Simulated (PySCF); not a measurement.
**Ionisation energy of No⁸⁵⁺ by level of theory**

No⁸⁵⁺ [Ne] 3s2 3p5 [3p1/2^2 3p3/2^3, M_J = 3/2] → No⁸⁶⁺ [Ne] 3s2 3p4 [3p1/2^2 3p3/2^2, M_J = 2], as a difference of total energies. Calculation: PySCF 2.14, in an even-tempered Gaussian basis (17 s from 37 bohr⁻², ratio 2.4; 15 p from 48 bohr⁻², ratio 2.4; 4 d from 170 bohr⁻², ratio 2.6; 4 f from 250 bohr⁻², ratio 2.6); the two-component X2C-1e Hamiltonian. Correlated levels: 1s2 frozen; the 50 highest virtual spinors dropped. "Screened" scales the spin-orbit matrix elements by Boettger's factors to mimic the two-electron term; Breit and QED terms are absent.

```json
{"method": "GHF (spin-free)", "ionisation energy (eV)": "13053.8"}
{"method": "GMP2 (spin-free)", "ionisation energy (eV)": "13055.2"}
{"method": "GHF (screened spin-orbit)", "ionisation energy (eV)": "12610.6"}
{"method": "GMP2 (screened spin-orbit)", "ionisation energy (eV)": "12612.0"}
```

Breit and QED terms and the two-electron picture change are absent.

The spin-free rows relax to the high-spin LS determinant and lack the spin-orbit shift.

The labels give the starting determinants; with spin-orbit coupling the two ends relaxed to ⟨J²⟩ = 3.75, ⟨L²⟩ = 2.21, ⟨S²⟩ = 0.96 and ⟨J²⟩ = 6.00, ⟨L²⟩ = 3.48, ⟨S²⟩ = 1.51.

For comparison: 12600 ± 220 eV (theoretical estimate listed by NIST; NIST Atomic Spectra Database, ionization energies).
